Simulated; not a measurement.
Reaction (ligand exchange at a B–C bond): `CC(C)BCl` + `BC(O)O` → `BC(O)OBCl` + propane

Gas-phase electronic energies from the program, PBE0-D4/def2-TZVP geometries. CBS: MP2 limit from def2 TZ/QZ plus the TZ coupled-cluster correction, frozen cores. Functionals use def2-TZVPP. B3LYP here is the variant with VWN-RPA as its local correlation; programs differ in this. HSE06 is defined as in plane-wave codes. Each species was taken in one conformer, which may not be the lowest. Close contacts that the SMILES don't draw, and that count in the energies: O···B 1.66 Å in `BC(O)O`; O···B 1.70 Å in `BC(O)OBCl`.

(1) Is it downhill or uphill in electronic energy at CCSD(T)/CBS, and by how much? (Estimate.)

(2) What do these levels give: LDA (SPW92), B3LYP-D4, B2PLYP, PBE, revPBE, HSE06, HF/def2-SVP, MP2/def2-TZVPP, SCS-MP2/def2-TZVPP, CCSD(T)/def2-TZVPP, HF/def2-QZVPP, SCS-MP2/def2-QZVPP? (An estimate is asked.)

Largest T1 diagnostic among the species: 0.013.

Results:

(1) The calculation gave: Downhill: ΔE = -124.3 kJ/mol.

(2) Computed: LDA (SPW92) -120.8, B3LYP-D4 -129.2, B2PLYP -131.9, PBE -121.4, revPBE -122.1, HSE06 -124.4, HF/def2-SVP -149.2, MP2/def2-TZVPP -125.1, SCS-MP2/def2-TZVPP -129.0, CCSD(T)/def2-TZVPP -126.2, HF/def2-QZVPP -146.0, SCS-MP2/def2-QZVPP -128.3 kJ/mol.

From BLYP to BHLYP (50 % exact exchange), in def2-TZVPP and without D4, ΔE moves by −5.6 kJ/mol. In def2-TZVPP, CCSD(T) changes the Hartree–Fock value by +19.1 kJ/mol (the triples alone add +2.6 kJ/mol) and MP2 changes it by +20.2 kJ/mol. The D4 term adds +5.1 kJ/mol with B3LYP and +2.7 kJ/mol with PBE0; it sums over pairs of atoms, weighted by their polarisabilities, and B3LYP, whose exchange is more repulsive, gets the larger term.

Wall-clock times of runs on species here (9 to 13 atoms): PBE0-D4/def2-TZVPP single point (4 runs), 1.8 to 3.2 s each; CCSD(T)/def2-SVP single point (4 runs), 2.2 to 6.5 s each; B3LYP-D4/def2-TZVPP single point (4 runs), 3 to 5.5 s each; PBE0-D4/def2-TZVP relaxation (4 runs), 12 to 49 s each; CCSD(T)/def2-TZVPP single point (4 runs), 55 s to 3.3 min each; PBE0-D4/def2-TZVP vibrational analysis (4 runs), 98 s to 3.2 min each. They ran on 2 to 4 threads of Arm Neoverse V1 (where recorded). Some hosts were shared, so the times are rough. The program was a development build.
